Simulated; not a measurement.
Input file:

```yaml
crystal:
  periodic: [false, false, false]
  atoms:
    - { symbol: Si, position_ang: [-0.6374, -0.5452, 0.5055] }
    - { symbol: H, position_ang: [0.6091, 0.4914, 1.4528] }
    - { symbol: H, position_ang: [-1.2029, -1.2624, -0.6685] }
    - { symbol: H, position_ang: [-0.2983, -1.6458, 1.4003] }
    - { symbol: C, position_ang: [-2.0129, 0.6599, 0.9888] }
    - { symbol: H, position_ang: [1.0583, 0.765, 0.622] }
    - { symbol: "N", position_ang: [0.8575, 0.4069, -0.6606] }
    - { symbol: C, position_ang: [1.8157, -0.4802, -1.2754] }
    - { symbol: H, position_ang: [-2.971, 0.153, 0.9645] }
    - { symbol: H, position_ang: [-2.0688, 1.4992, 0.3042] }
    - { symbol: H, position_ang: [-1.8792, 1.0585, 1.9874] }
    - { symbol: H, position_ang: [0.5074, 1.0679, -1.3476] }
    - { symbol: H, position_ang: [1.3646, -1.1061, -2.0523] }
    - { symbol: H, position_ang: [2.6467, 0.075, -1.7204] }
    - { symbol: H, position_ang: [2.2111, -1.137, -0.5006] }
magnetization:
  spin_polarized: true
basis:
  gaussian: { orbitals: "6-31G" }
hamiltonian:
  xc: b3lyp
relax:
  f_tol: 0.15
  max_steps: 25
  restrain:
    - { distance: [0, 6], at: 1.82, k: 30.0 }
    - { distance: [5, 1], at: 0.62, k: 30.0 }
    - { distance: [0, 1], at: 2.72, k: 30.0 }
    - { distance: [5, 6], at: 2.32, k: 30.0 }
output:
  orbitals: {}
```

Command:

```bash
$ dft run input.yaml --threads 2 --pin off --max-ram 3072MiB --backend cpu --events-out ev --progress --plain --runs-dir out
```

Hardware: 2 threads of Arm Neoverse V2, with other jobs on the host.

Problem. Roughly how long does this run take, and how much memory?

Solution. 30 s, with a peak of 0.2 GiB, for 12 ionic steps.
